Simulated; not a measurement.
Lu4+, configuration [Kr] 4d10 4f13 5s2 5p4 6s2 (not the ground configuration). Method: Dirac Kohn-Sham, BLYP, spin-unpolarised, spherical densities, finite nucleus; open shells are shared between the two j in proportion to 2j + 1; Fermi nuclear charge, rms radius 5.37 fm; computed with a radial shooting solver on a logarithmic mesh with Libxc functionals.

Radial electron density D(r) = 4 pi r^2 rho(r):

```
   r/bohr * D(r) (the largest magnitude, 129, reaches the edge; | marks zero)
 0.001715 |     *
 0.002306 |         *
   0.0031 |             *
 0.004168 |                   *
 0.005559 |                           *
 0.007474 |                                  *
  0.01005 |                                        *
  0.01351 |                                          *
  0.01816 |                                        *
  0.02442 |                                     *
  0.03283 |                                       *
  0.04414 |                                                *
  0.05935 |                                                      *
  0.07979 |                                                *
   0.1073 |                                         *
   0.1442 |                                               *
   0.1924 |                                              *
   0.2586 |                             *
   0.3477 |                        *
   0.4675 |                            *
   0.6286 |                  *
   0.8451 |         *
    1.136 |    *
    1.528 | *
    2.054 |*
    2.761 *
    3.712 *
    4.991 *
     6.71 *
```

D(r) has 4 maxima, at r = 0.0133, 0.0593, 0.165, 0.446 bohr, and minima at 0.0258, 0.108, 0.316 bohr, inside which lie 2.02, 11.18, 29.80 electrons.

The run behind this took 0.14 s of wall time on one thread (processor not recorded).
